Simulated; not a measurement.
C3H11NSi (SMILES CCN[SiH2]C) moved off its minimum; all values from the program, cores frozen in correlated methods.
(charge 0, multiplicity 1)
```xyz
16

C     -2.7818     0.7329    -0.0093
C     -1.6497    -0.2915    -0.3003
N     -0.3296     0.2664    -0.2903
Si     1.0716    -0.6087     0.1368
C      2.5016     0.5720     0.3596
H     -3.6772     0.2593    -0.0186
H     -2.7273     1.5871    -0.7086
H     -2.6490     1.0837     0.9981
H     -1.9069    -0.7612    -1.3399
H     -1.6708    -1.1452     0.3083
H     -0.1746     1.0660    -0.8170
H      1.5125    -1.6552    -0.9185
H      0.7935    -1.4444     1.3488
H      3.4592     0.0233     0.6463
H      2.3255     1.2698     1.1846
H      2.6637     1.1023    -0.5142
```

Forces at HF/def2-TZVPP (eV/Å):

```csv
atom,Fx,Fy,Fz
C1,3.657,0.707,0.287
C2,-1.348,0.425,-3.734
N3,0.381,-1.063,1.132
Si4,0.475,-1.269,-0.365
C5,0.991,-1.471,2.644
H6,-2.779,-1.205,-0.525
H7,-0.221,-0.689,0.451
H8,0.092,0.507,0.264
H9,0.555,0.934,1.581
H10,-0.198,-0.664,1.322
H11,-0.241,1.107,-0.799
H12,-0.341,0.708,0.571
H13,-0.001,0.350,-0.193
H14,-1.411,0.656,-0.645
H15,-0.088,-0.108,-0.369
H16,0.478,1.076,-1.623
```

Question: Give the forces (eV/Å), the total energy and the dipole at CCSD(T)/aug-cc-pV(T+d)Z.

Answer: 
```csv
atom,Fx,Fy,Fz
C1,3.580,0.741,0.114
C2,-1.421,0.555,-3.479
N3,0.221,-1.160,1.417
Si4,0.750,-1.351,-0.283
C5,0.751,-1.568,2.503
H6,-2.990,-1.369,-0.484
H7,-0.156,-0.440,0.242
H8,0.167,0.549,0.560
H9,0.432,0.761,1.241
H10,-0.153,-1.005,1.478
H11,-0.080,1.699,-1.183
H12,-0.267,0.585,0.486
H13,-0.055,0.258,-0.097
H14,-1.135,0.487,-0.537
H15,-0.138,0.064,-0.114
H16,0.493,1.193,-1.864
```
Energy -464.4707 hartree, dipole 1.19 D.
